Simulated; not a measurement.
Task: All-electron atom: Bh in [Rn] 5f14 6d5 7s2. Method: non-relativistic Kohn-Sham, PBE, spin-polarised, spherical densities, point nucleus; open shells are filled with parallel spins first (spin-orbit coupling, left out, can overturn this in heavy ions); relativity is left out, which matters for an element this heavy; computed with a radial shooting solver on a logarithmic mesh with Libxc functionals. Some entries of the table are withheld. Estimate them.

orbital  occ.  eigenvalue (Ry)  <r> (bohr)  <r^2> (bohr^2)
1s down     1        -10103.85     0.01412       0.0002662
1s up       1        -10103.85     0.01412       0.0002662
2s up       1        -1807.011     0.05876        0.004041
2s down     1        -1806.999     0.05876        0.004041
2p up       3        -1757.137     0.04946        0.002955
2p down     3        -1757.128     0.04946        0.002955
3s up       1        -478.7084      0.1446         0.02380
3s down     1        -478.7044      0.1446         0.02380
3p up       3        -453.4719      0.1366         0.02155
3p down     3        -453.4682      0.1366         0.02155
3d up       5        -406.2989      0.1177         0.01607
3d down     5        -406.2923      0.1177         0.01607
4s up       1        -130.9004      0.3005          0.1014
4s down     1        -130.8942      0.3005          0.1014
4p up       3        -118.6234      0.2978          0.1003
4p down     3        -118.6166      0.2978          0.1003
4d up       5        -95.56771      0.2895         0.09596
4d down     5        -95.55918      0.2895         0.09596
4f up       7        -63.14450      0.2686         0.08307
4f down     7        -63.13644      0.2686         0.08306
5s up       1        -30.20996      0.5955          0.3956
5s down     1        -30.19468      0.5955          0.3956
5p up       3        -24.98240      0.6121          0.4199
5p down     3        -24.96741      0.6121          0.4198
5d up       5        -15.55895      0.6542          0.4844
5d down     5        -15.54271      0.6539          0.4838
6s up       1         -4.47316       1.306           1.901
6s down     1         -4.31489       1.295           1.870
5f up       7         -3.84139      0.7900             (1)
5f down     7         -3.80720      0.7854             (2)
6p up       3         -2.90667         (3)           2.329
6p down     3         -2.72266         (4)           2.295
6d up       5         -0.61630       2.017           4.745
6d down     0         -0.41365       2.106           5.298
7s up       1         -0.36014       3.627           14.93
7s down     1         -0.27901       3.954           17.86

Result: 
(1) 5f up <r^2> (bohr^2): 0.7316
(2) 5f down <r^2> (bohr^2): 0.7213
(3) 6p up <r> (bohr): 1.441
(4) 6p down <r> (bohr): 1.429

Run time: the calculation behind this needed 0.37 s on one thread (processor not recorded).
